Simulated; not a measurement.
ReC6⁻. The state is a singlet with charge -1. Geometry B3LYP-D4/def2-SVPD.

Cartesian coordinates in Å:
```
Re -0.7160 -0.8652 -1.1749
C 0.6357 0.4034 -1.3039
C -0.5993 0.8074 1.2422
C -1.3783 0.0663 0.4145
C 0.5381 0.0752 0.6758
C 0.1838 -1.4032 0.3941
C 1.3359 0.9161 -0.2479
```

In the def2 sets Re takes a core potential; there is no spin–orbit coupling. At HF/def2-TZVPD the restricted singlet is unstable: a solution with broken spin symmetry lies lower. The restricted singlet is unstable towards broken spin symmetry in Hartree–Fock (as tested in another run); at LDA (SPW92)/def2-TZVPD, PBE-D4/def2-TZVPD, r2SCAN-D4/def2-TZVPD, r2SCAN0-D4/def2-TZVPD this wasn't settled. Another isomer (singlet) lies 3.19 eV lower at PBE0-D4/def2-TZVPD; other spin states weren't run for this one.

(1) Estimate the orbital energies around the gap (eV) with HF/def2-TZVPD, LDA (SPW92)/def2-TZVPD, PBE-D4/def2-TZVPD, r2SCAN-D4/def2-TZVPD, r2SCAN0-D4/def2-TZVPD.

Results:

(1) 
```json
{"orbital": "HOMO−5", "HF/def2-TZVPD": "-6.74", "LDA (SPW92)/def2-TZVPD": "-3.25", "PBE-D4/def2-TZVPD": "-3.02", "r2SCAN-D4/def2-TZVPD": "-3.20", "r2SCAN0-D4/def2-TZVPD": "-4.22"}
{"orbital": "HOMO−4", "HF/def2-TZVPD": "-5.61", "LDA (SPW92)/def2-TZVPD": "-2.25", "PBE-D4/def2-TZVPD": "-2.04", "r2SCAN-D4/def2-TZVPD": "-2.24", "r2SCAN0-D4/def2-TZVPD": "-3.27"}
{"orbital": "HOMO−3", "HF/def2-TZVPD": "-5.30", "LDA (SPW92)/def2-TZVPD": "-1.84", "PBE-D4/def2-TZVPD": "-1.63", "r2SCAN-D4/def2-TZVPD": "-1.80", "r2SCAN0-D4/def2-TZVPD": "-2.79"}
{"orbital": "HOMO−2", "HF/def2-TZVPD": "-4.07", "LDA (SPW92)/def2-TZVPD": "-1.09", "PBE-D4/def2-TZVPD": "-0.92", "r2SCAN-D4/def2-TZVPD": "-1.07", "r2SCAN0-D4/def2-TZVPD": "-1.98"}
{"orbital": "HOMO−1", "HF/def2-TZVPD": "-3.76", "LDA (SPW92)/def2-TZVPD": "-0.84", "PBE-D4/def2-TZVPD": "-0.67", "r2SCAN-D4/def2-TZVPD": "-0.85", "r2SCAN0-D4/def2-TZVPD": "-1.73"}
{"orbital": "HOMO", "HF/def2-TZVPD": "-3.30", "LDA (SPW92)/def2-TZVPD": "-0.72", "PBE-D4/def2-TZVPD": "-0.52", "r2SCAN-D4/def2-TZVPD": "-0.63", "r2SCAN0-D4/def2-TZVPD": "-1.48"}
{"orbital": "LUMO", "HF/def2-TZVPD": "3.34", "LDA (SPW92)/def2-TZVPD": "0.20", "PBE-D4/def2-TZVPD": "0.47", "r2SCAN-D4/def2-TZVPD": "0.59", "r2SCAN0-D4/def2-TZVPD": "1.34"}
{"orbital": "LUMO+1", "HF/def2-TZVPD": "4.17", "LDA (SPW92)/def2-TZVPD": "0.77", "PBE-D4/def2-TZVPD": "0.96", "r2SCAN-D4/def2-TZVPD": "1.05", "r2SCAN0-D4/def2-TZVPD": "1.63"}
{"orbital": "LUMO+2", "HF/def2-TZVPD": "4.50", "LDA (SPW92)/def2-TZVPD": "1.35", "PBE-D4/def2-TZVPD": "1.55", "r2SCAN-D4/def2-TZVPD": "1.74", "r2SCAN0-D4/def2-TZVPD": "2.45"}
{"orbital": "LUMO+3", "HF/def2-TZVPD": "5.48", "LDA (SPW92)/def2-TZVPD": "1.83", "PBE-D4/def2-TZVPD": "2.06", "r2SCAN-D4/def2-TZVPD": "2.27", "r2SCAN0-D4/def2-TZVPD": "3.00"}
{"orbital": "LUMO+4", "HF/def2-TZVPD": "5.72", "LDA (SPW92)/def2-TZVPD": "2.25", "PBE-D4/def2-TZVPD": "2.47", "r2SCAN-D4/def2-TZVPD": "2.68", "r2SCAN0-D4/def2-TZVPD": "3.45"}
{"orbital": "LUMO+5", "HF/def2-TZVPD": "5.99", "LDA (SPW92)/def2-TZVPD": "2.76", "PBE-D4/def2-TZVPD": "2.93", "r2SCAN-D4/def2-TZVPD": "3.23", "r2SCAN0-D4/def2-TZVPD": "3.75"}
```

Time and hardware: 5 timed runs behind this (inputs of 7 atoms) needed 3.1 to 15 s of wall time each (median 12 s), on 4 threads of Arm Neoverse N1. Of these: PBE-D4/def2-TZVPD single point, 7 s; r2SCAN-D4/def2-TZVPD single point, 12 s; r2SCAN0-D4/def2-TZVPD single point, 14 s. Launch command: `dft run in.yaml --threads 4 --pin off --events-out ev --progress --plain --max-ram 4787MiB`. The times give a sense of scale, and aren't a controlled comparison. The hosts were shared, and the program was a development build.
